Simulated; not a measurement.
A nudged elastic band was laid between two geometries of CH9BOSi (13 atoms, charge 0, multiplicity 1).

The calculation used an electronic-structure code, RKS B3LYP-D4/def2-SVP.

```yaml
movable_images: 9
climbing_image: yes
spring: 5.0 eV/Å²
optimiser: quadratic models (default)
start_path: through a guess of the saddle point
force_threshold: 0.05 eV/Å
iteration_limit: 60
end_points: relaxed
```

First end point:

```xyz
13
Properties=species:S:1:pos:R:3
B -0.270 -0.044 0.282
H -0.701 -0.070 1.427
H 0.776 0.572 0.154
C -1.355 0.149 -0.875
H -2.252 -0.494 -0.783
H -1.730 1.187 -0.814
H -0.948 0.019 -1.894
O 0.312 -1.673 0.093
Si -0.753 -3.015 -0.072
H 0.085 -4.208 0.229
H -1.866 -2.888 0.901
H -1.230 -3.032 -1.472
H 1.102 -1.784 0.640
```

Last end point:

```xyz
13
Properties=species:S:1:pos:R:3
B 0.082 -0.432 -0.708
H -0.397 -0.325 2.757
H 1.068 0.276 -0.713
C -1.328 0.169 -1.065
H -2.169 -0.542 -1.042
H -1.556 0.997 -0.369
H -1.291 0.633 -2.067
O 0.287 -1.735 -0.379
Si -0.690 -3.097 -0.250
H 0.207 -4.247 0.033
H -1.663 -2.924 0.865
H -1.424 -3.331 -1.526
H 0.043 -0.723 2.280
```

(1) What changes between the two ends?

(2) Give the energies along the band, and the barrier.

(3) What is the geometry of the highest image?

(4) What are the harmonic wavenumbers there?

Results:

(1) Bonds broken: B1–H2, O8–H13. Bonds formed: H2–H13. CH9BOSi becomes CH7BOSi + H2.

(2) It converged. The highest image is number 5 of 0 to 10, 78.8 kJ/mol above the first end and 169.0 kJ/mol above the last; the last end lies 90.1 kJ/mol below the first. A vibrational analysis at the climbing image gives one clearly imaginary mode, 1352i cm⁻¹: a first-order saddle point. The orbitals stay closed-shell, which can raise the energy where a bond breaks towards radicals; this wasn't checked here.

| image | path coordinate (Å) | energy (kJ/mol) | B1–H2 (Å) | O8–H13 (Å) | H2–H13 (Å) |
| --- | --- | --- | --- | --- | --- |
| 0 | 0.00 | 0.0 | 1.22 | 0.97 | 2.61 |
| 1 | 0.68 | 0.9 | 1.22 | 0.97 | 2.53 |
| 2 | 1.35 | 2.2 | 1.22 | 0.97 | 2.46 |
| 3 | 2.03 | 2.5 | 1.22 | 0.97 | 2.32 |
| 4 | 2.71 | 13.8 | 1.23 | 0.97 | 1.81 |
| 5 | 3.39 | 78.8 | 1.36 | 1.23 | 1.04 |
| 6 | 4.06 | -30.2 | 1.87 | 1.88 | 0.77 |
| 7 | 4.74 | -78.8 | 2.44 | 2.44 | 0.76 |
| 8 | 5.41 | -88.2 | 2.97 | 2.86 | 0.76 |
| 9 | 6.09 | -89.7 | 3.24 | 2.98 | 0.76 |
| 10 | 6.76 | -90.1 | 3.50 | 2.86 | 0.76 |

(3) 
```xyz
13
Properties=species:S:1:pos:R:3
B -0.020 -0.198 0.001
H -0.092 0.023 1.342
H 1.006 0.328 -0.358
C -1.399 0.164 -0.689
H -2.277 -0.331 -0.241
H -1.577 1.252 -0.650
H -1.370 -0.107 -1.760
O 0.232 -1.768 0.258
Si -0.663 -3.114 -0.222
H 0.091 -4.318 0.216
H -2.008 -3.112 0.421
H -0.809 -3.102 -1.703
H 0.056 -1.001 1.201
```

(4) 1352i, 69, 125, 143, 216, 339, 569, 611, 715, 733, 805, 888, 923, 952, 962, 978, 1000, 1066, 1104, 1177, 1267, 1335, 1447, 1449, 1953, 2101, 2221, 2244, 2250, 2590, 3016, 3089, 3099 cm⁻¹.

Time of the run: 7.1 min on 2 threads of Arm Neoverse V2, with other jobs on the host, peak memory 0.22 GiB.
